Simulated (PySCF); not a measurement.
Cl₄V, doublet, at a GFN2-xTB geometry (such geometries of metal compounds can be far from the true shape).

Input for PySCF:
```python
from pyscf import gto, scf, dft
import numpy

mol = gto.Mole()
mol.atom = '''
    V     0.00000000    0.00000000    0.00000000
    Cl    1.68640898   -0.39049992   -1.07430154
    Cl    0.63181644    0.30687967    1.91238648
    Cl   -0.90946576    1.55036739   -0.95907361
    Cl   -1.40875965   -1.46674714    0.12098867
'''
mol.basis = 'aug-cc-pvdz'
mol.spin = 1
mol.verbose = 4
mol.build()
print('smallest overlap eigenvalue', numpy.linalg.eigvalsh(mol.intor('int1e_ovlp'))[0])

mf = dft.UKS(mol)
mf.xc = 'blyp'
mf = mf.density_fit(auxbasis='def2-universal-jkfit')
mf.kernel()
```

Estimate the HOMO energy that DF-BLYP/aug-cc-pVDZ (PySCF) returns for this input.

-5.14 eV

Predict the Mulliken (on the basis functions themselves) charges in atom order from DF-BLYP/aug-cc-pVDZ.

V1 -0.18, Cl2 0.04, Cl3 0.04, Cl4 0.04, Cl5 0.04

Mulliken charges are unreliable with diffuse functions: the negative sign on V is an artefact of the partitioning, as chlorine is the more electronegative element.

What is the computed nuclear repulsion energy (DF-BLYP/aug-cc-pVDZ)?

682.5421 Eh

Estimate the <S^2> that DF-BLYP/aug-cc-pVDZ returns for this input.

0.755

Estimate the dipole moment that DF-BLYP/aug-cc-pVDZ returns for this input.

0.00 D

Estimate the total energy that DF-BLYP/aug-cc-pVDZ returns for this input.

-2785.0850 Eh

These values belong to the state on which the SCF converged, which isn't shown to be the lowest.
